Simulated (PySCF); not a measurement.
# A small calculation by hand: entropy of an ideal gas

Al2(mu-H)2(H)4 (Al2H6), SMILES [AlH3].[AlH3] (of the two monomers; the molecule is their bridged dimer), neutral, multiplicity 1.

The structure is a stationary point at PBE0-D3(BJ)/def2-TZVP. The isomer is the one that the SMILES or the coordinates give; other isomers of the formula were not compared.

PBE0-D3(BJ)/def2-TZVP (PySCF) gives the harmonic wavenumbers 199, 377, 416, 461, 482, 624, 700, 737, 742, 821, 1304, 1412, 1478, 1525, 1950, 1956, 1966, 1973 cm⁻¹ and the rotational temperatures 2.2407, 0.2211, 0.2107 K. The molar mass is 60.01 g/mol, the symmetry number 4, the spin multiplicity 1.

Task: Work out the entropy at 298.15 K and 1 atm in the rigid-rotor, harmonic-oscillator model.

Result: 
Translation (Sackur–Tetrode at 1 atm): S = R[1.5 ln M + 2.5 ln T − 1.16487] = 159.8 J/(mol K).
Rotation: q = (√π/σ) T^1.5/√(θA θB θC) = 7060, S = R[ln q + 3/2] = 86.2 J/(mol K).
Vibration: with u = 1.4388 ν/T, each mode gives R[u/(e^u − 1) − ln(1 − e^−u)]:
| ν (cm⁻¹) | modes | u | S (J/(mol K)) |
|---|---|---|---|
| 199 | 1 | 0.96 | 8.96 |
| 377 | 1 | 1.82 | 4.40 |
| 416 | 1 | 2.01 | 3.79 |
| 461 | 1 | 2.22 | 3.19 |
| 482 | 1 | 2.33 | 2.95 |
| 624 | 1 | 3.01 | 1.72 |
| 700 | 1 | 3.38 | 1.28 |
| 737 | 1 | 3.56 | 1.11 |
| 742 | 1 | 3.58 | 1.09 |
| 821 | 1 | 3.96 | 0.80 |
| 1304 | 1 | 6.29 | 0.11 |
| 1412 | 1 | 6.81 | 0.07 |
| 1478 | 1 | 7.13 | 0.05 |
| 1525 | 1 | 7.36 | 0.04 |
| 1950 | 1 | 9.41 | 0.01 |
| 1956 | 1 | 9.44 | 0.01 |
| 1966 | 1 | 9.49 | 0.01 |
| 1973 | 1 | 9.52 | 0.01 |
These are all the modes. Sum 29.6 J/(mol K).
Spin: R ln 1 = 0.0 J/(mol K).
Total 275.6 J/(mol K); the program's own thermochemistry gives 275.6. Translation makes up 58 % and vibration 11 %. Anharmonicity, hindered rotation and orbital degeneracy are left out.
